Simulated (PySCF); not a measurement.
**A survey of ¹⁷O NMR shifts**

Theory: shielding tensors at PBE0/pcSseg-1 (GIAO), GFN2-xTB structure, in PySCF 2.14 (relativity neglected, gas phase, equivalent nuclei averaged, one conformer).

Shieldings were converted by a linear fit to measured shifts: ¹⁷O: δ = 266.70 − 0.911σ (rms 10.7 ppm, 155 shifts, 12.2 ppm with the 3 outliers that the fit left out vs liquid water, solution or neat liquid). A few per cent of atoms miss by over 2 rms, more outside the fitted compound classes.

(1) Give the ¹⁷O shifts of `CC(=O)N/C=C\CCl`.

(2) Order these by ¹⁷O shift, lowest first.
A. C[P@](=O)(CC(F)(F)F)C1CC1
B. COc1cc(Cl)cc(C)p1
C. C#C[C@@H]1C(=O)[SiH2][C@@H]1[SiH3]
D. O=CC([SiH3])([SiH3])[SiH3]
E. O=C(F)C(F)(F)F

Answers

(1) 
| compound | environment | δ (ppm) |
| --- | --- | --- |
| CC(=O)N/C=C\CCl | amide-type carbonyl oxygen | 370.0 |

(2) A (35.7 ppm, P=O oxygen), B (105.1 ppm, ether oxygen), E (379.4 ppm, carbonyl oxygen), D (575.1 ppm, aldehyde oxygen), C (712.9 ppm, carbonyl oxygen).

In solution the two oxygens of a carboxylic acid give one averaged line by proton exchange, and hydrogen bonding shields acid and N–H amide carbonyl oxygens by tens of ppm; neither is in these numbers.

Timing: 6 timed runs behind this (PBE0/pcSseg-1 NMR shielding; inputs of 7 to 21 atoms) took 13 s to 1.7 min of wall time each (median 51 s), on one thread of various Arm Neoverse and Intel Xeon processors (where recorded). Some hosts were shared with other jobs.
